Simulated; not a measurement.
Reactions of C$_{2}$H$_{4}$F$_{2}$Se (`CC(F)(F)[SeH]`).

Calculated with an electronic-structure code (gas phase, PBE0-D4/def2-TZVP geometries, no zero-point term in ΔE). CCSD(T)/CBS adds triple-zeta CCSD(T) − MP2 to the extrapolated MP2 energy (def2 sets, frozen cores). This one scheme is used for every species, atoms too. No spin–orbit coupling; open shells (•) take unrestricted orbitals. Spin–orbit coupling would lower the free atoms: a little for C, F; clearly for Se. For Se outer-core shells are correlated without core-valence functions, so the limit isn't a true one: a few kJ/mol of doubt a bond, and 10 to 20 or more in all where bonds break to atoms. Scalar relativity is left out up to krypton. Each species was taken in one conformer, which may not be the lowest.

Question: Order these by ΔE at CCSD(T)/CBS, lowest first. (Estimate.)
A. `CC(F)(F)[SeH]` + H–F → `CC(F)(F)F` + H₂Se
B. `CC(F)(F)[SeH]` + `F[SiH3]` → `F[SiH2][SeH]` + `CC(F)F`
C. `CC(F)(F)[SeH]` + `FC(F)F` → `FC(F)(F)[SeH]` + `CC(F)F`
D. `CC(F)(F)[SeH]` → `C[C](F)F`• + `[SeH]`•
E. `CC(F)(F)[SeH]` + H₂Se → `[SeH][SeH]` + `CC(F)F`
F. `CC(F)(F)[SeH]` + H₂O → `CC(O)(F)[SeH]` + H–F
G. `CC(F)(F)[SeH]` → 2 C• + 2 F• + 4 H• + Se•
H. `CC(F)(F)[SeH]` → `F[C]F` + `C[SeH]`

Answer: B (-1.27 eV), E (-0.54 eV), A (-0.29 eV), F (-0.13 eV), C (+0.14 eV), H (+2.64 eV), D (+2.97 eV), G (+33.72 eV).

Largest T1 diagnostic: 0.017, for `F[C]F`.

Wall times of runs on species here (2 to 10 atoms): PBE0-D4/def2-TZVP relaxation (16 runs), 0.76 to 30 s each; PBE0-D4/def2-TZVP vibrational analysis (15 runs), 0.8 to 87 s each. They ran on 2 to 4 threads of various AMD EPYC, Arm Neoverse and Intel Xeon processors (where recorded). Some hosts were shared, so the times are rough. The program was a development build.
